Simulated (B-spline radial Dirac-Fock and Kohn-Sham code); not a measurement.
## Md⁹⁴⁺: scattering cross sections and density moments

System: the Md⁹⁴⁺ ion in the configuration [He] 2s2 2p3.

The run's input, task.json:

```json
{"items": [{
  "Z": 101,
  "q": 94,
  "cfg": [[1, 0, 2], [2, 0, 2], [2, 1, 3]],
  "A": 258,
  "rrms": 5.8921,
  "do": ["scatter"],
  "s": [0.0, 0.05, 0.1, 0.15, 0.2, 0.25, 0.3, 0.35, 0.4, 0.45, 0.5, 0.6, 0.7, 0.8, 0.9, 1.0, 1.1, 1.2, 1.4, 1.6, 1.8, 2.0, 2.5, 3.0, 3.5, 4.0, 5.0, 6.0],
  "pz": [0, 0.1, 0.2, 0.3, 0.4, 0.5, 0.6, 0.8, 1.0, 1.2, 1.4, 1.6, 1.8, 2.0, 2.5, 3.0, 4.0, 5.0, 7.0, 10.0, 15.0, 20.0, 30.0, 40.0, 60.0, 100.0],
  "hv_scatter": [1000, 2000, 5000, 10000, 100000, 200000, 500000, 1000000]
}]}
```

Run with: `python xray_run.py task.json out`

The computed values come from a radial atomic solver: Dirac-Fock orbitals of the configuration average with a finite nucleus.

```
Sum of ⟨r⟩                          : 0.2535 bohr
Sum of ⟨r²⟩                         : 0.01343 bohr²
Sum of ⟨1/r⟩                        : 462.26 per bohr
Langevin diamagnetic susceptibility : -0.0106 × 10⁻⁶ cm³/mol
Lamb shielding (α²/3)Σ⟨1/r⟩         : 8205 ppm
```

Coherent scattering is the Thomson cross section weighted by f₀², without anomalous dispersion; incoherent scattering is Klein-Nishina weighted by S. The Lamb formula is the non-relativistic shielding expression. Electron correlation is left out. A dash stands where the photon energy is too low for the impulse approximation behind that column.

```tsv
hν (keV)	coherent (b)	incoherent (b)	incoherent per electron (b)
1	32.59	–	–
2	32.59	–	–
5	32.52	–	–
10	32.30	–	–
100	16.66	–	–
200	7.273	–	–
500	1.934	1.620	0.231
1000	0.5895	1.336	0.191
```

Incoherent scattering overtakes coherent scattering between 500 and 1000 keV.
